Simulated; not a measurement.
Harmonic frequencies (cm⁻¹) at PBE0-D4/def2-TZVP from the program: 114, 142, 226, 378, 465, 567, 651, 703, 751, 793, 821, 912, 931, 937, 945, 1048, 1124, 1175, 1278, 1439, 1889, 2230, 2237, 2259, 3121, 3186, 3283.

(1) Which molecule is it?
A. `COC#C[SiH3]`
B. `C1=C[SiH2]OC1`
C. `C=C1OC1[SiH3]`
D. `O=C1CC[SiH2]1`

Results:

(1) C.

Wall times of runs on species here: PBE0-D4/def2-TZVP vibrational analysis (4 runs), 73 s to 2.4 min each. They ran on 4 threads of various AMD EPYC, Arm Neoverse and Intel Xeon processors (where recorded). Some shared hosts; development build.
